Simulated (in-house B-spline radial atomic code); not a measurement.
Whole-atom quantities along the 19-electron series, configuration 1s2 2s2 2p6 3s2 3p6 3d3/2(1). Breit and QED terms are first order and not part of the total energy; the density at the nucleus is averaged over the nuclear charge. Computed with a radial B-spline atomic code at the basis-set limit: Dirac-Hartree-Fock, jj configuration that fills j = l - 1/2 first, finite nuclei.

```
  ion   Z  E/Z² (Eh)  Σ<r²> (bohr²)  n(0)/Z³ (bohr⁻³)  Lamb diamagnetic shielding (ppm)  repulsion over attraction  Breit energy (eV)  self-energy (eV)  vacuum polarisation (eV)
Hg61+  80    -2.4527        0.32809            4.0981                           7960.01                   0.043814             526.89            513.98                   -101.37
Tl62+  81          ?              ?                 ?                                 ?                          ?                  ?                 ?                         ?
Pb63+  82    -2.4703        0.30812            4.4573                           8255.73                   0.042576              572.6            567.04                   -115.21
Bi64+  83    -2.4793        0.29874            4.6514                           8407.27                   0.041974             596.56            595.32                   -122.78
Po65+  84    -2.4883        0.28972            4.8477                           8561.35                   0.041383             621.27            624.84                   -130.81
At66+  85    -2.4975        0.28106            5.0825                           8718.34                   0.040802             646.79            655.64                   -139.39
Rn67+  86          ?              ?                 ?                                 ?                          ?                  ?                 ?                         ?
Fr68+  87    -2.5161        0.26473            5.4984                            9040.2                   0.039672             700.21            721.28                   -158.02
Ra69+  88    -2.5255        0.25702            5.7483                           9205.85                   0.039121              728.2            756.29                   -168.27
Ac70+  89    -2.5352        0.24959            6.0555                           9375.12                   0.038576             757.09            792.86                   -179.28
Th71+  90          ?              ?                 ?                                 ?                          ?                  ?                 ?                         ?
Pa72+  91    -2.5548        0.23555            6.6513                           9723.34                   0.037514             817.59            870.94                   -203.28
```

Fill in the row of Tl62+.

E/Z² (Eh): -2.4615; Σ<r²> (bohr²): 0.3179; n(0)/Z³ (bohr⁻³): 4.2752; Lamb diamagnetic shielding (ppm): 8106.69; repulsion over attraction: 0.043189; Breit energy (eV): 549.38; self-energy (eV): 539.94; vacuum polarisation (eV): -108.08.

Fill in the row of Rn67+.

E/Z² (Eh): -2.5067; Σ<r²> (bohr²): 0.27274; n(0)/Z³ (bohr⁻³): 5.2519; Lamb diamagnetic shielding (ppm): 8877.53; repulsion over attraction: 0.040234; Breit energy (eV): 673.06; self-energy (eV): 687.75; vacuum polarisation (eV): -148.35.

Fill in the row of Th71+.

E/Z² (Eh): -2.5449; Σ<r²> (bohr²): 0.24244; n(0)/Z³ (bohr⁻³): 6.2853; Lamb diamagnetic shielding (ppm): 9546.91; repulsion over attraction: 0.038043; Breit energy (eV): 786.83; self-energy (eV): 831.03; vacuum polarisation (eV): -190.75.

With what power of Z does the column «Breit energy (eV)» change over this range?

A fit of the logarithm of its size against log Z from Z = 80 to 91 has slope 3.41.

Cost: 12 timed runs behind this took 0.19 to 0.32 s of wall time each (median 0.29 s), on one thread (processor not recorded).
